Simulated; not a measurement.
CH$_{4}$Cl$_{2}$OSi (`O[SiH](Cl)CCl`), relaxed with RKS PBE0-D4/def2-TZVP from a PBE-D4/def2-SVP geometry. The force threshold is 0.005 eV/Å; the program also tests the step.

The species carries charge 0 and has multiplicity 1.

Start:

```xyz
9

O    -0.721   -0.929   -1.454
Si   -0.876   -0.005   -0.078
Cl   -1.446    1.954   -0.492
C     0.812    0.063    0.790
Cl    2.079    0.355   -0.475
H     0.143   -0.777   -1.886
H    -1.930   -0.633    0.771
H     1.049   -0.902    1.283
H     0.890    0.874    1.541
```

Question: By how much does the energy fall, and how many steps does the optimiser take? (Best estimate.)

Answer: The calculation gave: 6.91 kJ/mol, in 8 steps, 1 of them rejected.

Question: Which bonds change most? (An estimate is asked.)

Answer: Computed: O1–Si2 from 1.664 to 1.628 Å; Si2–Cl3 from 2.082 to 2.051 Å; C4–Cl5 from 1.815 to 1.787 Å; Si2–C4 from 1.899 to 1.876 Å.

Question: Give the relaxed structure. (Estimate.)

Answer: Computed: 
```xyz
9

O    -0.733   -0.959   -1.402
Si   -0.836   -0.015   -0.079
Cl   -1.365    1.908   -0.554
C     0.817    0.063    0.805
Cl    2.088    0.458   -0.387
H     0.005   -0.790   -1.994
H    -1.889   -0.589    0.780
H     1.073   -0.901    1.248
H     0.840    0.826    1.583
```

Wall-clock time of a run on this molecule (9 atoms): PBE0-D4/def2-TZVP relaxation, 55 s. It ran on 4 threads of Arm Neoverse N1. The host was shared, and the program was a development build.
